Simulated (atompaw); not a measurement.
# LDA (PW92) PAW (atompaw) dataset for Pa, scalar-relativistic all-electron reference.

The input file (atompaw 4.2.0.5):

```
Pa 91
LDA-PW scalarrelativistic loggrid 2001 logderivrange -2 5 176
7 7 6 5 0 0
7 0 1.5
7 1 0
6 2 1.5
5 3 2
0 0 0
c
c
c
c
c
c
v
c
c
c
c
c
v
c
c
c
v
c
v
3
3.00 2.30 2.40 1.80
y
4.1
n
y
3.2
n
y
3.6
n
y
0.6
n
custom rrkj vanderbiltortho sinc
4 0 ultrasoft
3.00
3.00
3.00
3.00
3.00
3.00
1.35
3.00
PWSCFOUT
UPFDX 0.0125d0 UPFXMIN -7.d0 UPFZMESH 91.d0
END
```

Command:

```bash
atompaw < Pa.input > Pa.log
```

Output (summary file):

```
Completed calculations for Pa (AE)

 Exchange-correlation type: LDA, Perdew-Wang correlation

 Radial integration grid is logarithmic
 r0 =   7.6178356E-05 h =   6.9322304E-03   n =      2001 rmax =   8.0000000E+01

 Scalar relativistic calculation

 AEatom converged in  37 iterations
   nz     =  91.00
   delta  =       1.596800357917E-15

 All Electron Orbital energies:
  n  l      occupancy      energy
  1  0      2.0000000E+00 -8.3031430E+03
  2  0      2.0000000E+00 -1.5460296E+03
  3  0      2.0000000E+00 -3.8877377E+02
  4  0      2.0000000E+00 -9.8227055E+01
  5  0      2.0000000E+00 -2.1632681E+01
  6  0      2.0000000E+00 -3.3422503E+00
  7  0      1.5000000E+00 -3.0598265E-01
  2  1      6.0000000E+00 -1.2888903E+03
  3  1      6.0000000E+00 -3.1723736E+02
  4  1      6.0000000E+00 -7.4857069E+01
  5  1      6.0000000E+00 -1.4439638E+01
  6  1      6.0000000E+00 -1.6262056E+00
  7  1      0.0000000E+00 -8.6408782E-02
  3  2      1.0000000E+01 -2.5423333E+02
  4  2      1.0000000E+01 -5.1034189E+01
  5  2      1.0000000E+01 -6.8149015E+00
  6  2      1.5000000E+00 -1.6660104E-01
  4  3      1.4000000E+01 -2.5633608E+01
  5  3      2.0000000E+00 -1.5416183E-01

 Total energy
   Total                    :   -54384.45238045687438

 ---
 Completed calculations for Pa (SC)

 Exchange-correlation type: LDA, Perdew-Wang correlation

 Radial integration grid is logarithmic
 r0 =   7.6178356E-05 h =   6.9322304E-03   n =      2001 rmax =   8.0000000E+01

 Scalar relativistic calculation

 SCatom converged in   4 iterations
   nz     =  91.00
   delta  =       8.299051592673E-16

 Valence Electron Orbital energies:
  n  l      occupancy      energy
   7  0      1.5000000E+00 -3.0598265E-01
   7  1      0.0000000E+00 -8.6408781E-02
   6  2      1.5000000E+00 -1.6660104E-01
   5  3      2.0000000E+00 -1.5416183E-01

 Total energy
   Total                    :   -54384.45238046107988
   Valence                  :     -901.44209440140446

 PAW parameters:
       lmax =            3
         rc =    3.0133648230640806
        irc =         1528
   rc_shape =    2.3154984147278763
    rc_vloc =    2.4138420384480308
    rc_core =    1.8040882559109306
   Vloc: Non norm-conserving form with l= 4;e=   0.0000E+00
   Projector type: RRKJ pseudization + Vanderbilt ortho.
   Sinc^2 compensation charge shape zeroed at   2.3155E+00

 Number of basis functions     8
 No.   n  nodes  l      Energy         Cp coeff         Occ
  1    7    6    0   -0.3059826E+00  0.9297457E+01  0.1500000E+01
  2  999    7    0    0.4100000E+01  0.1103217E+00  0.0000000E+00
  3    7    5    1   -0.8640878E-01  0.1911251E+01  0.0000000E+00
  4  999    6    1    0.3200000E+01  0.2049288E+00  0.0000000E+00
  5    6    3    2   -0.1666010E+00  0.3674428E+01  0.1500000E+01
  6  999    4    2    0.3600000E+01  0.1024498E+01  0.0000000E+00
  7    5    1    3   -0.1541618E+00 -0.2622683E+00  0.2000000E+01
  8  999    2    3    0.6000000E+00  0.4166260E+01  0.0000000E+00

 Eigenvalues of overlap operator (in the basis of projectors):
    1        1.14733174E-01
    2        1.81221183E-01
    3        4.17244639E-01
    4        1.39139074E+00
    5        2.11100096E+00
    6        8.12221314E+00
    7        5.85028539E+01
    8        2.37609191E+03

 Orbital leakage outside PAW augmentation regions
   orb  is_core?  %out_of_sphere
   1 0    T           0.00
   2 0    T           0.00
   3 0    T           0.00
   4 0    T          -0.00
   5 0    T           0.00
   6 0    T           0.68
   7 0    F          79.78
   2 1    T           0.00
   3 1    T           0.00
   4 1    T           0.00
   5 1    T           0.00
   6 1    T           5.17
   7 1    F          95.68
   3 2    T           0.00
   4 2    T           0.00
   5 2    T           0.00
   6 2    F          52.60
   4 3    T           0.00
   5 3    F           7.14

 Summary of PAW energies
   Total valence energy     :   -901.44209512861539
   Smooth energy            :     20.39646186896307
   One center               :   -921.83855699757851
   Smooth kinetic           :     18.77289823275648
   Vloc energy              :      0.14777575308746
   Smooth exch-corr         :    -17.36301419622707
   One-center xc            :   -880.95173623271171
```

Note: ghost states, extra bound levels that the all-electron valence spectrum of the same l lacks: p at -44.6 eV, s at -34.6 eV. A true bound ghost makes a file unfit for plane-wave use.

The run took about 11 s on one core of a shared server CPU.
